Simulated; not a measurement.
Program: an electronic-structure code.

Input:

```yaml
crystal:
  periodic: [false, false, false]
  atoms:
    - { symbol: Si, position_ang: [-0.040895, -0.118069, 0.40395] }
    - { symbol: H, position_ang: [0.103336, 0.115167, 1.859306] }
    - { symbol: O, position_ang: [1.387679, -0.652248, -0.24981] }
    - { symbol: H, position_ang: [2.187773, -0.179688, -0.00413] }
    - { symbol: O, position_ang: [-0.564535, 1.324416, -0.19904] }
    - { symbol: H, position_ang: [-0.945263, 1.295029, -1.082496] }
    - { symbol: O, position_ang: [-1.138234, -1.28565, 0.005508] }
    - { symbol: H, position_ang: [-0.76016, -2.147459, -0.193988] }
magnetization:
  spin_polarized: true
  initial_magnetization: 1
basis:
  gaussian: { orbitals: def2-SVP }
hamiltonian:
  xc: pbe0
  dispersion: d4
neb:
  order_check: false
  images: 7
  f_tol: 0.2
  max_iterations: 8
  final_atoms:
    - { symbol: Si, position_ang: [-0.92247714, 0.05250073, 0.65029491] }
    - { symbol: H, position_ang: [1.6628279, -0.25685754, 1.5391422] }
    - { symbol: O, position_ang: [1.32655284, 0.07404247, 0.69618694] }
    - { symbol: H, position_ang: [1.31542654, -0.69137082, 0.0940137] }
    - { symbol: O, position_ang: [-0.9716729, 1.33092181, -0.42021887] }
    - { symbol: H, position_ang: [-0.69762453, 1.12430875, -1.32298076] }
    - { symbol: O, position_ang: [-0.57323661, -1.21030437, -0.48210371] }
    - { symbol: H, position_ang: [-0.9100951, -2.07174303, -0.21503442] }
  initial_path:
    images:
      - { positions_ang: [[-0.040895, -0.118069, 0.40395], [0.103336, 0.115167, 1.859306], [1.387679, -0.652248, -0.24981], [2.187773, -0.179688, -0.00413], [-0.564535, 1.324416, -0.19904], [-0.945263, 1.295029, -1.082496], [-1.138234, -1.28565, 0.005508], [-0.76016, -2.147459, -0.193988]] }
      - { positions_ang: [[-0.03042241, -0.08784492, 0.30517984], [0.27920347, 0.07106548, 1.75915219], [1.49377661, -0.49259665, -0.05902759], [2.17456309, -0.37439041, 0.08719993], [-0.61854217, 1.34234429, -0.27607969], [-1.14177669, 1.26462464, -1.00317691], [-1.04621243, -1.29991666, -0.15437281], [-0.88088848, -2.07178778, -0.11957496]] }
      - { positions_ang: [[-0.01994981, -0.05762084, 0.20640968], [0.45507094, 0.02696396, 1.65899837], [1.59987423, -0.3329453, 0.13175483], [2.16135317, -0.56909282, 0.17852985], [-0.67254933, 1.36027258, -0.35311938], [-1.33829038, 1.23422029, -0.92385782], [-0.95419086, -1.31418332, -0.31425363], [-1.00161696, -1.99611655, -0.04516191]] }
      - { positions_ang: [[-0.00947722, -0.02739676, 0.10763952], [0.63093842, -0.01713756, 1.55884456], [1.70597184, -0.17329395, 0.32253724], [2.14814326, -0.76379523, 0.26985978], [-0.7265565, 1.37820087, -0.43015907], [-1.53480407, 1.20381593, -0.84453873], [-0.86216929, -1.32844998, -0.47413444], [-1.12234544, -1.92044533, 0.02925113]] }
      - { positions_ang: [[0.00099537, 0.00282732, 0.00886937], [0.80680589, -0.06123908, 1.45869075], [1.81206946, -0.0136426, 0.51331965], [2.13493335, -0.95849764, 0.3611897], [-0.78056367, 1.39612916, -0.50719875], [-1.73131776, 1.17341157, -0.76521964], [-0.77014772, -1.34271664, -0.63401525], [-1.24307391, -1.8447741, 0.10366417]] }
      - { positions_ang: [[-0.22987275, 0.01524567, 0.16922575], [1.02081139, -0.11014369, 1.47880361], [1.6906903, 0.00827867, 0.55903648], [1.93005665, -0.89171593, 0.2943957], [-0.82834098, 1.37982732, -0.48545378], [-1.47289445, 1.16113587, -0.90465992], [-0.72091995, -1.30961357, -0.59603736], [-1.15982921, -1.90151633, 0.02398953]] }
      - { positions_ang: [[-0.46074088, 0.02766402, 0.32958214], [1.23481689, -0.15904831, 1.49891647], [1.56931115, 0.03019993, 0.6047533], [1.72517994, -0.82493423, 0.2276017], [-0.87611828, 1.36352549, -0.46370881], [-1.21447114, 1.14886016, -1.0441002], [-0.67169217, -1.27651051, -0.55805948], [-1.07658451, -1.95825856, -0.05568512]] }
      - { positions_ang: [[-0.69160901, 0.04008237, 0.48993853], [1.44882239, -0.20795293, 1.51902934], [1.447932, 0.0521212, 0.65047012], [1.52030324, -0.75815252, 0.1608077], [-0.92389559, 1.34722365, -0.44196384], [-0.95604784, 1.13658446, -1.18354048], [-0.62246439, -1.24340744, -0.52008159], [-0.9933398, -2.0150008, -0.13535977]] }
      - { positions_ang: [[-0.92247714, 0.05250073, 0.65029491], [1.6628279, -0.25685754, 1.5391422], [1.32655284, 0.07404247, 0.69618694], [1.31542654, -0.69137082, 0.0940137], [-0.9716729, 1.33092181, -0.42021887], [-0.69762453, 1.12430875, -1.32298076], [-0.57323661, -1.21030437, -0.48210371], [-0.9100951, -2.07174303, -0.21503442]] }
```

Command:

```bash
$ dft run input.yaml --threads 1 --pin off --max-ram 2048MiB --backend cpu --events-out ev --progress --plain --runs-dir out
```

Question: What does the program answer?

Answer: The input was rejected before any iteration.

```
Error: a molecule whose nuclei and cores have a total charge of 42 cannot have a net charge of 0 together with 1 unpaired electrons
```

The PBE0-D4/def2-SVP path search behind this (8 atoms in its input) lasted 0.03 s of wall time on one thread of Arm Neoverse V2. The host was shared, so the time is rough. The program was a development build.
